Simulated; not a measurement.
Input and output for `C[CH](C)[GaH2]`.

```yaml
crystal:
  periodic: [false, false, false]
  atoms:
    - {symbol: C, position_ang: [-0.416399, 0.293792, -1.376633]}
    - {symbol: C, position_ang: [0.326934, 0.111920, -0.059438]}
    - {symbol: C, position_ang: [-0.247134, 1.029282, 1.008049]}
    - {symbol: Ga, position_ang: [0.631176, -1.710287, 0.527625]}
    - {symbol: H, position_ang: [-1.489844, -0.062615, -1.222631]}
    - {symbol: H, position_ang: [-0.407176, 1.271644, -1.710089]}
    - {symbol: H, position_ang: [0.006905, -0.336584, -2.131788]}
    - {symbol: H, position_ang: [1.416932, 0.487033, -0.269206]}
    - {symbol: H, position_ang: [-0.281865, 2.060807, 0.721660]}
    - {symbol: H, position_ang: [0.363472, 1.018128, 1.870462]}
    - {symbol: H, position_ang: [-1.262785, 0.696836, 1.214342]}
    - {symbol: H, position_ang: [0.593870, -2.896204, -0.477245]}
    - {symbol: H, position_ang: [0.913213, -2.040961, 2.021506]}
basis:
  gaussian: {orbitals: ANO-RCC-VTZP}
hamiltonian: {xc: {name: r2SCANh}, dispersion: d4, pseudopotentials: {relativity: none}}
```

```sh
$ dft run in.yaml --threads 4 --pin off --events-out ev --progress --plain --max-ram 10444MiB
```

Output, abridged:

```
Functional definition: r2SCANh
1640 factors; their error is unknown
mean field evaluation 1: about -55322.5060 eV, gradient 7.3e1 eV
mean field evaluation 2: about -55304.5877 eV, gradient 1.1e2 eV
mean field evaluation 4: about -55334.5748 eV, gradient 6.5e0 eV
mean field evaluation 8: about -55334.6522 eV, gradient 2.4e-1 eV
mean field evaluation 16: about -55334.7280 eV, gradient 1.1e-4 eV
mean field -55334.72796328 eV, -2033.5137454250 hartree, gradient 3.8e-5 eV, S^2 0.000000; 0 other end points of the search recorded, 0 dependent functions left out
reference -55334.72798752 eV, -2033.5137463158 hartree; 29, 29 occupied and 230, 230 virtual orbitals, 1640 factors
WARN: the results are in doubt because the basis set is contracted for relativity, which is off
Total energy: -55334.79507827 eV, -2033.5162118550 hartree
In doubt: the basis set is contracted for relativity, which is off
```

Hardware: 4 threads of an Arm Neoverse V2 on a shared host. Wall time 7.5 s, peak host memory 0.72 GiB.
